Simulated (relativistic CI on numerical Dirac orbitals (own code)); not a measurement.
**Th³⁺: 4f photoemission**

Computed with this model: Dirac-Coulomb-Breit CI, KLI orbitals optimised for each configuration, QED by a radiative potential, valence Slater integrals scaled by 0.7, multiplet model of photoemission in the sudden approximation; configurations [Rn] 5f → [Xe] 4f13 5d10 5f 6s2 6p6; 300 K; Lorentzian 0.35 eV and Gaussian 0.6 eV FWHM. Energies are those of the free ion, without screening or charge transfer. The energies are binding energies and can lie tens of eV above those of solids. S is read from ⟨S²⟩ = S(S + 1).

Field parameters in Wybourne normalisation. The field is a parameter set, without covalency.

free ion: ground-state S = 0.50, centroid 366.53 eV. Peaks (eV, height): 362.6 (100), 371.9 (74).

D3d, B20 = 1000, B40 = -2690, B43 = -3660, B60 = 870, B63 = 460, B66 = -1720 cm⁻¹: ground-state S = 0.50, centroid 366.54 eV. Peaks (eV, height): 362.5 (100), 371.7 (69).

Strongest unbroadened transitions for D3d, B20 = 1000, B40 = -2690, B43 = -3660, B60 = 870, B63 = 460, B66 = -1720 cm⁻¹:

```
Energy (eV)  Relative strength
     361.81               46.5
     362.26               45.8
     362.27               44.7
     362.30               74.9
     362.31               71.8
     362.32               34.8
     362.33               92.2
     362.35               57.8
     362.68               42.3
     362.94               47.3
     362.99               53.6
     371.28               37.5
     371.44               91.7
     371.48              100.0
     371.55               52.3
     371.96               35.7
     371.98               70.3
     372.02               70.0
```
